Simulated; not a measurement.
Values are calculated unless marked as measured or tabulated.
The nuclear charge of the rutherfordium ion Rf+ is varied continuously with 103 electrons held in [Rn] 5f14 6d1 7s2. Level of theory: scalar-relativistic Kohn-Sham, PBE, spin-polarised, spherical densities, point nucleus; open shells are filled with parallel spins first (spin-orbit coupling, left out, can overturn this in heavy ions) (a radial shooting solver on a logarithmic mesh with Libxc functionals). By the Hellmann-Feynman theorem dE/dZ = E(electron-nucleus)/Z, the electronic potential at the nucleus. The scalar-relativistic energy here is not variational (the density holds large components alone), so the two differ by a part that grows with Z.

Z       E (hartree)  E(electron-nucleus)/Z (hartree)  HOMO  e(HOMO) (eV)  <r> HOMO (bohr)
103     -37549.2405                         -948.930    6d        -1.481            3.299
103.25  -37791.3273                         -953.370    6d        -3.214            2.949
103.5   -38034.5776                         -957.826    6d        -5.179            2.727
103.75  -38278.9967                         -962.300    6d        -7.328            2.566
104     -38524.5901                         -966.796    6d        -9.633            2.441
104.25  -38771.3639                         -971.313    6d       -12.075            2.340
104.5   -39019.3243                         -975.852    6d       -14.643            2.254
104.75  -39268.4777                         -980.415    6d       -17.325            2.180
105     -39518.8309                         -985.001    6d       -20.116            2.116

The central difference of E at Z = 104 is -984.734 hartree, to compare with the third column; the second derivative is -18.9 hartree.

Timing: 9 timed runs behind this needed 0.45 to 0.49 s of wall time each (median 0.46 s), on one thread (processor not recorded).
